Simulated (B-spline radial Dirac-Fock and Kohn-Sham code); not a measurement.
The computed values come from a B-spline atomic structure program: Dirac-Fock (average of configuration) total-energy differences with a finite nucleus, the Breit interaction including its frequency dependence, and self-energy and vacuum-polarisation corrections. Correlation and solid-state effects are left out.

**Question.** An atom or ion in its tabulated ground configuration has these computed binding energies (the last is its least bound level). Which is it?

```
level  binding energy (eV)
    K              54698.5
   L1              13200.2
 L2,3              12574.1
```

**Answer.** Eu⁵⁸⁺: Z = 63 with 5 electrons, [He] 2s2 2p1. The hydrogen-like estimate √(E/Ry) = 63.4 for the K level lies 0.4 above Z (screening lowers it, relativity raises it); the outermost level, at 12574.1 eV, fixes the charge.

**Question.** An atom or ion in its tabulated ground configuration has these computed binding energies (the last is its least bound level). Which is it?

```tsv
level	binding energy (eV)
K	47713.3
L1	10867.7
L2,3	10192.8
```

**Answer.** Nd⁵¹⁺: Z = 60 with 9 electrons, [He] 2s2 2p5. The hydrogen-like estimate √(E/Ry) = 59.2 for the K level lies 0.8 below Z (screening lowers it, relativity raises it); the outermost level, at 10192.8 eV, fixes the charge.

**Question.** An atom or ion in its tabulated ground configuration has these computed binding energies (the last is its least bound level). Which is it?

```tsv
level	binding energy (eV)
L1	4424.1
L2	4149.4
L3	3991.1
M1	1387.2
M2	1277.9
M3	1246.1
M4,5	1072.5
```

**Answer.** Pd²²⁺: Z = 46 with 24 electrons, [Ar] 3d6.

**Question.** An atom or ion in its tabulated ground configuration has these computed binding energies (the last is its least bound level). Which is it?

```csv
level,binding energy (eV)
2s,32929.2
2p1/2,31960.3
2p3/2,25546.4
3p1/2,10822.0
3d5/2,8307.2
4s,5246.3
4d,4174.4
```

**Answer.** No⁶²⁺: Z = 102 with 40 electrons, [Kr] 4d4.

**Question.** An atom or ion in its tabulated ground configuration has these computed binding energies (the last is its least bound level). Which is it?

| level | binding energy (eV) |
| --- | --- |
| 1s | 51241.9 |
| 2s | 10692.6 |
| 2p1/2 | 10276.4 |
| 2p3/2 | 9624.4 |
| 3s | 4048.2 |
| 3p1/2 | 3877.6 |
| 3d | 3488.3 |

**Answer.** Eu⁴⁴⁺: Z = 63 with 19 electrons, [Ar] 3d1. The hydrogen-like estimate √(E/Ry) = 61.4 for the K level lies 1.6 below Z (screening lowers it, relativity raises it); the outermost level, at 3488.3 eV, fixes the charge.
